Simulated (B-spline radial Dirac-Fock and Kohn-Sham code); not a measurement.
# Kohn-Sham estimates against Dirac-Fock for the levels of Bk⁺

System: Bk⁺ in the configuration [Rn] 5f9 7s1.

The density-functional columns are spherical, spin-unpolarised Dirac-Kohn-Sham results without Breit or QED terms: −ε is minus the orbital energy of the initial state and ΔSCF the difference of two total energies. The reference in the last column comes from multi-electron Dirac-Fock with separately optimised hole states, Breit and Lamb-shift corrections added in first order. All numbers are from a B-spline atomic structure program, in eV; a selection of levels is shown. The Kohn-Sham columns are given as differences from the reference. For the 1s level of heavy atoms much of the gap between ΔSCF and the reference is the Breit and QED part, -888.3 eV here; for other levels the error of the functional can be larger.

```
level  LDA −ε − DF  LDA ΔSCF − DF  PBE −ε − DF  PBE ΔSCF − DF  Dirac-Fock
   1s        +50.3         +891.0       +144.8         +989.1    131560.5
   2s       -182.8          -21.3       -166.9           -5.7     25277.4
2p1/2        -98.9         +115.8        -90.6         +123.9     24381.5
2p3/2       -153.7           +5.9       -150.6           +8.8     19445.4
   3s       -119.9          -72.5       -115.6          -68.4      6564.8
3p1/2        -92.6          -40.6        -90.7          -38.8      6158.4
3p3/2        -95.8          -52.7        -95.2          -52.3      4995.9
3d3/2        -70.3          -17.4        -70.5          -17.7      4366.1
3d5/2        -73.9          -23.9        -74.2          -24.3      4140.4
   4s        -71.0          -51.1        -69.0          -49.2      1765.9
4p1/2        -59.4          -39.3        -58.5          -38.5      1579.1
4p3/2        -57.9          -40.2        -57.1          -39.4      1265.4
4d3/2        -42.4          -24.4        -42.3          -24.4       970.4
4d5/2        -42.2          -24.8        -42.1          -24.8       913.8
4f5/2        -20.5           -2.1        -21.0           -2.6       523.6
4f7/2        -21.0           -2.8        -21.4           -3.3       508.7
   5s        -26.5          -16.9        -26.8          -17.2       416.0
5p1/2        -20.6          -11.3        -21.1          -11.8       338.8
5p3/2        -22.2          -13.7        -22.1          -13.7       261.4
5d3/2        -11.7           -3.7        -11.9           -3.9       146.2
5d5/2        -11.8           -4.0        -11.9           -4.1       134.5
   5f         -2.9           +3.5         -3.1           +3.2       13.07
6p1/2         -4.4           +1.5         -4.7           +1.1       44.35
6p3/2         -3.9           +1.4         -4.2           +1.1       31.71
   7s         -1.5           +1.3         -1.8           +1.1       11.09
```

For the outermost level NIST gives 11.9 ± 0.4 eV (semi-empirical); the differences from it are LDA −ε -2.36, LDA ΔSCF +0.53, PBE −ε -2.66, PBE ΔSCF +0.27, Dirac-Fock -0.81 eV.

Values without a named source are computed, but for edge energies of neutral atoms, which are taken from tables.
